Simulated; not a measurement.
(NaCCH)2 ring (C₄H₂Na₂) was relaxed with r2SCAN-D4 (def2-SVP) in these states: charge +1 doublet, neutral singlet. The geometries follow in no particular order.

A:

```xyz
8

Na    0.0831   -1.5521   -0.4429
C    -0.6326    0.4504   -1.7109
C    -1.0557    0.7971   -2.8448
Na   -0.0879    1.5514    0.4445
C     0.6300   -0.4508    1.7117
C     1.0574   -0.7968    2.8442
H    -1.4191    1.0922   -3.8205
H     1.4248   -1.0914    3.8186
```

B:

```xyz
8

Na   -0.099   -0.833   -1.280
C     1.838    0.085   -0.227
C     2.737    0.622    0.444
Na    0.098    0.844    1.273
C    -1.839   -0.078    0.222
C    -2.737   -0.626   -0.442
H     3.591    1.047    0.949
H    -3.590   -1.060   -0.940
```

Task: Judge from the bond lengths which geometry belongs to which state (an estimate).

Result: A is the charge +1 doublet (Na1–C6 3.511 Å, C3–Na4 3.511 Å, Na1–Na4 3.232 Å); B is the neutral singlet (Na1–C6 2.775 Å, C3–Na4 2.775 Å, Na1–Na4 3.060 Å).

At r2SCAN-D4/def2-SVP the gap within one spin of the relaxed charge 1 doublet nearly closes, so an electron or hole may be smeared out by delocalisation error.

Run times: of two timed runs behind this (r2SCAN-D4/def2-SVP relaxation; inputs of 8 atoms), the shorter took 28 s of wall time and the longer 86 s, on 4 threads of Intel Xeon at 2.5 GHz. Launch command: `dft run in.yaml --threads 4 --pin off --events-out ev --progress --plain --max-ram 3916MiB`. The hosts were shared, and the program was a development build.
